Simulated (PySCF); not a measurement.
## The 16-electron isoelectronic series, non-relativistic

All values are computed (PySCF 2.14, energy differences of UHF-based or UKS calculations, no spin-orbit coupling). Each ion has its own even-tempered basis scaled to its charge (21s15p6d5f for the first); frozen: 1s2. Ionisation energies in eV.

```tsv
ion	configuration	UHF	MP2 (outer shells)	CCSD (outer shells)	CCSD(T) (outer shells)	NIST (with spin-orbit, Breit and QED)
Ar²⁺	[Ne] 3s2 3p4 (3P)	39.357	40.098	n/a	n/a	40.735 ± 0.012 (s)
Fe¹⁰⁺	[Ne] 3s2 3p4 (3P)	288.16	289.07	289.07	289.08	290.9 ± 0.4 (s)
As¹⁷⁺	[Ne] 3s2 3p4 (3P)	667.35	668.30	668.28	668.28	672.9 ± 0.9 (s)
Zr²⁴⁺	[Ne] 3s2 3p4 (3P)	1195.1	1196.1	1196.0	1196.0	1205.4 ± 1.7 (s)
Pd³⁰⁺	[Ne] 3s2 3p4 (3P)	1765.7	1766.7	1766.6	1766.6	1781.3 ± 2.3 (s)
Xe³⁸⁺	[Ne] 3s2 3p4 (3P)	2695.8	2696.8	2696.8	2696.8	2726 ± 4 (t)
Pm⁴⁵⁺	[Ne] 3s2 3p4 (3P)	3668.6	3669.6	3669.5	3669.5	3718 ± 4 (t)
Er⁵²⁺	[Ne] 3s2 3p4 (3P)	4789.5	4790.6	4790.5	4790.5	4866 ± 4 (t)
Os⁶⁰⁺	[Ne] 3s2 3p4 (3P)	6252.0	6253.0	6252.9	6252.9	6376 ± 10 (t)
Po⁶⁸⁺	[Ne] 3s2 3p4 (3P)	7907.8	7908.7	7908.7	7908.7	8100 ± 50 (t)
Pa⁷⁵⁺	[Ne] 3s2 3p4 (3P)	9515.6	9516.5	9516.5	9516.5	9790 ± 100 (t)
Cf⁸²⁺	[Ne] 3s2 3p4 (3P)	11271.3	11272.3	11272.2	11272.2	11650 ± 170 (t)
Sg⁹⁰⁺	[Ne] 3s2 3p4 (3P)	13459.2	13460.2	13460.1	13460.1	14000 ± 300 (t)
```

Each ion has its own basis, so a series isn't perfectly smooth.

NIST values marked (s) are semi-empirical, (t) theoretical. Open shells are high-spin determinants of the terms that Hund's rules give; for the heavier ions, far from LS coupling, these are not the ground levels.

All relativistic terms are absent from the calculated values; where these lie close to NIST, scalar and spin-orbit shifts of opposite sign can cancel.
